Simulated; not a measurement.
Relaxation of [disilylmethane]+ (intended: bonds 2 C–H, 2 C–Si, 6 H–Si; torsions set: Si1-C2-Si3-H9 = 180 deg, H4-Si1-C2-Si3 = 120 deg). Method: PBE0/def2-TZVP, unrestricted.

Input:
```yaml
crystal:
  periodic: [false, false, false]
  atoms:
    - { symbol: Si, position_ang: [1.1567, 1.0165, -0.4947] }
    - { symbol: C, position_ang: [-0.0579, -0.4385, -0.6375] }
    - { symbol: Si, position_ang: [-1.1212, -0.7287, 0.911] }
    - { symbol: H, position_ang: [2.5344, 0.5402, -0.6635] }
    - { symbol: H, position_ang: [0.8639, 2.0052, -1.5346] }
    - { symbol: H, position_ang: [1.0261, 1.6382, 0.8247] }
    - { symbol: H, position_ang: [0.5015, -1.3478, -0.8598] }
    - { symbol: H, position_ang: [-0.7137, -0.2712, -1.4925] }
    - { symbol: H, position_ang: [-2.0141, -1.8677, 0.688] }
    - { symbol: H, position_ang: [-1.9145, 0.4692, 1.194] }
    - { symbol: H, position_ang: [-0.2615, -1.0152, 2.0652] }
basis:
  gaussian: { orbitals: def2-TZVP }
hamiltonian:
  xc: pbe0
total_charge: 1
magnetization:
  spin_polarized: true
  initial_magnetization: 1
relax:
  f_tol: 0.004
  max_steps: 150
  escape_saddle: false
```

Output:

```
[...]
[...]
integrals: 0.07 GiB planned
1068 factors; their error is unknown
mean field: 0.81 GiB planned
mean field evaluation 1: about -16893.5394 eV, gradient 4.7e1 eV
mean field evaluation 2: about -16878.7650 eV, gradient 6.2e1 eV
mean field evaluation 4: about -16904.0997 eV, gradient 7.1e0 eV
mean field evaluation 8: about -16904.6110 eV, gradient 1.8e-1 eV
mean field evaluation 16: about -16904.6754 eV, gradient 1.2e-2 eV
mean field evaluation 32: about -16904.6754 eV, gradient 1.8e-5 eV
mean field -16904.67537654 eV, -621.2353616875 hartree, gradient 1.8e-5 eV, S^2 0.758310; 6 other end points of the search recorded, 0 dependent functions left out
the calculation of the forces begins
reference -16904.67541474 eV, -621.2353630910 hartree; 21, 20 occupied and 132, 133 virtual orbitals, 1068 factors
relax step   1: F+E_penalty+E_count = -16904.67537654 eV  Δ(F+E_penalty+E_count) = +0.000e0 eV  max|allowed force component| = 2.186e0 eV/Å  Δτ_max = 0.0000 Å  (101 SCF iters, accepted)
these checks for a lower state are left out or cut short: starts, cluster_reference, orbital_swaps, neighbouring_geometries, increment
integrals: 0.07 GiB planned
1068 factors; their error is unknown
mean field: 0.81 GiB planned
mean field -16905.30702037 eV, -621.2585741701 hartree, gradient 4.8e-5 eV, S^2 0.757656; 0 other end points of the search recorded, 0 dependent functions left out
the calculation of the forces begins
reference -16905.30705831 eV, -621.2585755643 hartree; 21, 20 occupied and 132, 133 virtual orbitals, 1068 factors
relax step   2: F+E_penalty+E_count = -16905.30702037 eV  Δ(F+E_penalty+E_count) = -6.316e-1 eV  max|allowed force component| = 8.535e-1 eV/Å  Δτ_max = 0.1949 Å  (35 SCF iters, accepted)
these checks for a lower state are left out or cut short: starts, cluster_reference, orbital_swaps, neighbouring_geometries, increment
integrals: 0.07 GiB planned
1068 factors; their error is unknown
mean field: 0.82 GiB planned
mean field evaluation 64: about -16905.4465 eV, gradient 2.1e-5 eV
mean field -16905.44652160 eV, -621.2637007455 hartree, gradient 2.1e-5 eV, S^2 0.756940; 0 other end points of the search recorded, 0 dependent functions left out
the calculation of the forces begins
reference -16905.44655905 eV, -621.2637021218 hartree; 21, 20 occupied and 132, 133 virtual orbitals, 1068 factors
relax step   3: F+E_penalty+E_count = -16905.44652160 eV  Δ(F+E_penalty+E_count) = -1.395e-1 eV  max|allowed force component| = 2.881e-1 eV/Å  Δτ_max = 0.1922 Å  (34 SCF iters, accepted)
these checks for a lower state are left out or cut short: starts, cluster_reference, orbital_swaps, neighbouring_geometries, increment
integrals: 0.07 GiB planned
1068 factors; their error is unknown
mean field: 0.82 GiB planned
mean field -16905.46873939 eV, -621.2645172343 hartree, gradient 2.1e-5 eV, S^2 0.756805; 0 other end points of the search recorded, 0 dependent functions left out
the calculation of the forces begins
reference -16905.46877659 eV, -621.2645186013 hartree; 21, 20 occupied and 132, 133 virtual orbitals, 1068 factors
relax step   4: F+E_penalty+E_count = -16905.46873939 eV  Δ(F+E_penalty+E_count) = -2.222e-2 eV  max|allowed force component| = 1.159e-1 eV/Å  Δτ_max = 0.0813 Å  (32 SCF iters, accepted)
these checks for a lower state are left out or cut short: starts, cluster_reference, orbital_swaps, neighbouring_geometries, increment
integrals: 0.07 GiB planned
1068 factors; their error is unknown
mean field: 0.82 GiB planned
mean field -16905.47228908 eV, -621.2646476830 hartree, gradient 2.2e-5 eV, S^2 0.756950; 0 other end points of the search recorded, 0 dependent functions left out
the calculation of the forces begins
reference -16905.47232609 eV, -621.2646490429 hartree; 21, 20 occupied and 132, 133 virtual orbitals, 1068 factors
relax step   5: F+E_penalty+E_count = -16905.47228908 eV  Δ(F+E_penalty+E_count) = -3.550e-3 eV  max|allowed force component| = 1.668e-1 eV/Å  Δτ_max = 0.1049 Å  (33 SCF iters, accepted)
these checks for a lower state are left out or cut short: starts, cluster_reference, orbital_swaps, neighbouring_geometries, increment
integrals: 0.07 GiB planned
1068 factors; their error is unknown
mean field: 0.82 GiB planned
mean field -16905.47838237 eV, -621.2648716074 hartree, gradient 5.8e-6 eV, S^2 0.756911; 0 other end points of the search recorded, 0 dependent functions left out
the calculation of the forces begins
reference -16905.47841931 eV, -621.2648729648 hartree; 21, 20 occupied and 132, 133 virtual orbitals, 1068 factors
relax step   6: F+E_penalty+E_count = -16905.47838237 eV  Δ(F+E_penalty+E_count) = -6.093e-3 eV  max|allowed force component| = 6.243e-2 eV/Å  Δτ_max = 0.0318 Å  (34 SCF iters, accepted)
these checks for a lower state are left out or cut short: starts, cluster_reference, orbital_swaps, neighbouring_geometries, increment
integrals: 0.07 GiB planned
1068 factors; their error is unknown
mean field: 0.82 GiB planned
mean field -16905.47866909 eV, -621.2648821440 hartree, gradient 1.1e-5 eV, S^2 0.756907; 0 other end points of the search recorded, 0 dependent functions left out
the calculation of the forces begins
reference -16905.47870602 eV, -621.2648835012 hartree; 21, 20 occupied and 132, 133 virtual orbitals, 1068 factors
relax step   7: F+E_penalty+E_count = -16905.47866909 eV  Δ(F+E_penalty+E_count) = -2.867e-4 eV  max|allowed force component| = 1.606e-2 eV/Å  Δτ_max = 0.0036 Å  (28 SCF iters, accepted)
these checks for a lower state are left out or cut short: starts, cluster_reference, orbital_swaps, neighbouring_geometries, increment
integrals: 0.07 GiB planned
1068 factors; their error is unknown
mean field: 0.82 GiB planned
mean field evaluation 96: about -16905.4786 eV, gradient 2.0e-5 eV
mean field -16905.47864837 eV, -621.2648813825 hartree, gradient 2.0e-5 eV, S^2 0.756943; 0 other end points of the search recorded, 0 dependent functions left out
the calculation of the forces begins
reference -16905.47868529 eV, -621.2648827395 hartree; 21, 20 occupied and 132, 133 virtual orbitals, 1068 factors
relax step   8: F+E_penalty+E_count = -16905.47864837 eV  Δ(F+E_penalty+E_count) = +2.072e-5 eV  max|allowed force component| = 1.691e-2 eV/Å  Δτ_max = 0.0102 Å  (28 SCF iters, rejected (line search))
these checks for a lower state are left out or cut short: starts, cluster_reference, orbital_swaps, neighbouring_geometries, increment
integrals: 0.07 GiB planned
1068 factors; their error is unknown
mean field: 0.82 GiB planned
mean field -16905.47872619 eV, -621.2648842423 hartree, gradient 1.0e-5 eV, S^2 0.756916; 0 other end points of the search recorded, 0 dependent functions left out
the calculation of the forces begins
reference -16905.47876311 eV, -621.2648855993 hartree; 21, 20 occupied and 132, 133 virtual orbitals, 1068 factors
relax step   9: F+E_penalty+E_count = -16905.47872619 eV  Δ(F+E_penalty+E_count) = -5.710e-5 eV  max|allowed force component| = 2.491e-3 eV/Å  Δτ_max = 0.0035 Å  (27 SCF iters, accepted)
integrals: 0.07 GiB planned
1068 factors; their error is unknown
mean field: 0.82 GiB planned
mean field -16905.47872619 eV, -621.2648842423 hartree, gradient 1.1e-5 eV, S^2 0.756916; 1 other end points of the search recorded, 0 dependent functions left out
the calculation of the forces begins
reference -16905.47876311 eV, -621.2648855993 hartree; 21, 20 occupied and 132, 133 virtual orbitals, 1068 factors
Total energy: -16905.47876311 eV, -621.2648855993 hartree
Atom 0 at     1.069321     0.988545    -0.371928 Å, force    -0.000569    -0.000741    -0.001650 eV/Å
Atom 1 at    -0.093590    -0.571407    -0.789405 Å, force     0.002491     0.002032     0.000534 eV/Å
Atom 2 at    -0.958141    -0.515383     0.960553 Å, force    -0.002010    -0.001334     0.002409 eV/Å
Atom 3 at     2.412258     0.379960    -0.489074 Å, force    -0.000490     0.000820     0.000430 eV/Å
Atom 4 at     0.636477     1.952285    -1.406811 Å, force     0.000358     0.000001     0.001241 eV/Å
Atom 5 at     0.792045     1.476486     1.000803 Å, force    -0.000156    -0.001014    -0.000747 eV/Å
Atom 6 at     0.471352    -1.489739    -0.946294 Å, force     0.001019    -0.001881     0.000972 eV/Å
Atom 7 at    -0.787682    -0.373327    -1.605543 Å, force    -0.002217     0.000905    -0.001121 eV/Å
Atom 8 at    -1.753014    -1.703017     0.461505 Å, force     0.000136    -0.000171    -0.000481 eV/Å
Atom 9 at    -1.766202     0.702246     1.138164 Å, force     0.001341     0.000498    -0.000540 eV/Å
Atom 10 at    -0.023125    -0.846451     2.048330 Å, force     0.000097     0.000885    -0.001047 eV/Å
Dipole moment:    -0.057332    -0.123241    -0.098826 e Å
```

Vibrations at the relaxed geometry, end of the output:

```
Atom 3 at     2.412258     0.379960    -0.489074 Å, force    -0.000492     0.000819     0.000429 eV/Å
Atom 4 at     0.636477     1.952285    -1.406811 Å, force     0.000358     0.000005     0.001242 eV/Å
Atom 5 at     0.792045     1.476486     1.000803 Å, force    -0.000157    -0.001012    -0.000747 eV/Å
Atom 6 at     0.471352    -1.489739    -0.946294 Å, force     0.001017    -0.001881     0.000973 eV/Å
Atom 7 at    -0.787682    -0.373327    -1.605543 Å, force    -0.002220     0.000906    -0.001123 eV/Å
Atom 8 at    -1.753014    -1.703017     0.461505 Å, force     0.000137    -0.000173    -0.000481 eV/Å
Atom 9 at    -1.766202     0.702246     1.138164 Å, force     0.001339     0.000497    -0.000538 eV/Å
Atom 10 at    -0.023125    -0.846451     2.048330 Å, force     0.000097     0.000886    -0.001049 eV/Å
Dipole moment:    -0.057332    -0.123242    -0.098827 e Å
Vibrations: -109.08 192.63 246.38 387.18 450.28 455.34 534.80 543.20 651.55 712.59 785.96 810.42 852.97 854.89 880.58 895.05 922.52 932.81 1396.30 2037.60 2234.97 2260.99 2276.89 2300.47 2328.56 3116.72 3204.00 cm⁻¹, zero-point energy 2.000216 eV
```

Outcome: the intended bonds are there; first-order saddle, 109i cm⁻¹. The symmetry of the start probably held the run here. Following the imaginary mode down leads 0.76 kcal/mol lower, to a minimum (same bonds; C2). <S²> = 0.76. Bonds are judged by distance (1.2 times the sum of covalent radii, 1.32 for bridging hydrogen, 1.5 where pieces are held stiffly; atoms across a flat four-ring of two O, N, S or halogen bridges, and doubly bridged s-block atoms, are not joined).
